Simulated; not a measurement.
Basis sets compared for W(CH)Cl3 (CHCl3W). Total charge 0; singlet. Geometry PBE-D4/def2-SVP. The program on 4 threads of Arm Neoverse V2 on a shared host; times are rough, and most runs start from earlier orbitals.

```xyz
6

W     0.040   -0.443   -0.219
C    -0.101    1.124    0.555
H    -0.189    2.108    1.040
Cl   -0.481   -0.022   -2.400
Cl   -1.484   -1.734    0.886
Cl    2.215   -1.034    0.138
```

In the def2 sets W takes a core potential; there is no spin–orbit coupling. The restricted singlet is unstable towards broken spin symmetry in Hartree–Fock (as tested in another run); at PBE-D4/def2-SVP, PBE-D4/def2-TZVPD, r2SCAN-D4/def2-TZVP, r2SCAN-D4/def2-TZVPD and others this wasn't settled.

```csv
level,functions,energy (Eh),HOMO (eV),LUMO (eV),wall time
PBE-D4/def2-SVP,105,-1485.5019,-6.50,-3.75,1.1 s
PBE-D4/def2-TZVP (with forces),188,-1486.0387,-6.53,-3.85,2.4 s
r2SCAN-D4/def2-TZVP,188,-1486.5234,-6.82,-3.81,5.5 s
PBE0-D4/def2-SVP,105,-1485.5480,-7.81,-3.02,1.8 s
PBE0-D4/def2-TZVP,188,-1486.0826,-7.77,-3.08,3.3 s
```

Q: Estimate the rows for PBE-D4/def2-TZVPD, r2SCAN-D4/def2-TZVPD, PBE0-D4/def2-TZVPD.

A: 
```csv
level,functions,energy (Eh),HOMO (eV),LUMO (eV),wall time
PBE-D4/def2-TZVPD,227,-1486.0406,-6.57,-3.91,3.2 s
r2SCAN-D4/def2-TZVPD,227,-1486.5249,-6.82,-3.82,7 s
PBE0-D4/def2-TZVPD,227,-1486.0843,-7.79,-3.11,5 s
```
